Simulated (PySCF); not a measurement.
Bonding in Ti(CH2SiH3)4

Ti(CH2SiH3)4, C4H20Si4Ti (singlet state).
Geometry (PBE0-D3(BJ)/def2-SVP, Å), atoms numbered from 1 in this order:
```
atom  x, y, z in Å
Ti1    0.0077   -0.0147   -0.0020
C2     0.0254   -0.0403    2.0457
Si3   -1.6509   -0.0993    2.8739
H4     0.6353   -0.9233    2.3176
H5     0.5767    0.8679    2.3568
H6    -2.3988    1.1657    2.5868
H7    -2.4635   -1.2395    2.3424
H8    -1.5662   -0.2569    4.3608
C9     1.9349   -0.0234   -0.6944
Si10   2.9538    1.5017   -0.3246
H11    2.4078   -0.9218   -0.2530
H12    1.8497   -0.1820   -1.7868
H13    2.2789    2.7269   -0.8575
H14    3.1016    1.6688    1.1563
H15    4.3276    1.4431   -0.9182
C16   -0.9453    1.6760   -0.6569
Si17  -0.9270    1.9490   -2.5078
H18   -1.9863    1.6020   -0.2880
H19   -0.4488    2.5125   -0.1282
H20    0.4795    1.9862   -3.0199
H21   -1.6320    0.8202   -3.1945
H22   -1.5968    3.2248   -2.9179
C23   -0.9861   -1.6660   -0.6955
Si24  -0.4235   -3.3210   -0.0292
H25   -2.0494   -1.4881   -0.4434
H26   -0.8837   -1.6381   -1.7977
H27    1.0186   -3.5460   -0.3666
H28   -0.5533   -3.3575    1.4615
H29   -1.2054   -4.4691   -0.5893
```

Bond orders from the PBE0/pcSseg-1 (pcSseg-2 on Ti) density (PySCF). Isolated species at its PBE0-D3(BJ)/def2-SVP geometry, gas phase.

Problem. Give the Mayer order of every bond between heavy atoms, beside its length.

Solution. 
| bond | length (Å) | Mayer order |
| --- | --- | --- |
| Ti1–C2 | 2.048 | 0.903 |
| Ti1–C9 | 2.048 | 0.903 |
| Ti1–C16 | 2.048 | 0.907 |
| Ti1–C23 | 2.048 | 0.904 |
| C2–Si3 | 1.871 | 0.898 |
| C9–Si10 | 1.871 | 0.898 |
| C16–Si17 | 1.871 | 0.897 |
| C23–Si24 | 1.871 | 0.900 |

Problem. And the bonds to hydrogen?

Solution. C–H: 0.89 to 0.90 (8 bonds); H–Si: 0.94 to 0.95 (12 bonds).

Problem. Sum the orders of all bonds at each heavy atom with more than one neighbour.

Solution. Ti1 3.617, C2 3.592, Si3 3.723, C9 3.592, Si10 3.723, C16 3.593, Si17 3.722, C23 3.593, Si24 3.725. Orders between atoms that aren't bonded are not in these sums.

Mayer orders depend on the basis set.

These values come from a run that also computed NMR shieldings. Hardware: Intel Xeon Platinum 8259CL at 2.50 GHz, 2 threads, shared host with 32 logical CPUs at a one-minute load of 27. Cost: 4.5 min wall, 9.4 min CPU (with the writing of density and orbital grids), 2.7 GiB resident at most.
